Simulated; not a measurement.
All-electron atom: Md3.25+ in [Rn] 5f10.75 6d1 (fractional occupations, a model configuration). All-electron calculation, Dirac Kohn-Sham, PBEsol, spin-unpolarised, spherical densities, finite nucleus; open shells are shared between the two j in proportion to 2j + 1; Fermi nuclear charge, rms radius 5.89 fm (estimated from 0.836 A^(1/3) + 0.57 fm). Program: a radial shooting solver on a logarithmic mesh with Libxc functionals.

Normalised radial functions P(r) = r R(r) (large component), r in bohr:

```
   r/bohr * 6p1/2, o 6d5/2 (the largest magnitude, 0.998, reaches the edge; | marks zero, & curves that meet)
 0.001435                             o*
 0.002264                             o*
 0.003572                             o *
 0.005636                             o  *
 0.008892                             o   *
  0.01403                             o    *
  0.02213                             |o    *
  0.03492                             | o*
   0.0551                          *  |   o
  0.08693                     *       |   o
   0.1372                             o*
   0.2164                       o     |          *
   0.3414                       *    o|
   0.5387                *            |        o
   0.8499                             | o              *
    1.341             o               |                          *
    2.116         o                   |          *
    3.338                   o         |*
    5.266                           o *
```

6p1/2: eigenvalue -74.311 eV, 4 radial nodes at r = 0.0443, 0.132, 0.305, 0.673 bohr, <r> = 1.32 bohr, 90 % of the charge inside 1.89 bohr. 6d5/2: eigenvalue -27.586 eV, 3 radial nodes at r = 0.139, 0.361, 0.894 bohr, <r> = 2.19 bohr, 90 % of the charge inside 3.24 bohr.

The run behind this needed 0.28 s on one thread (processor not recorded).
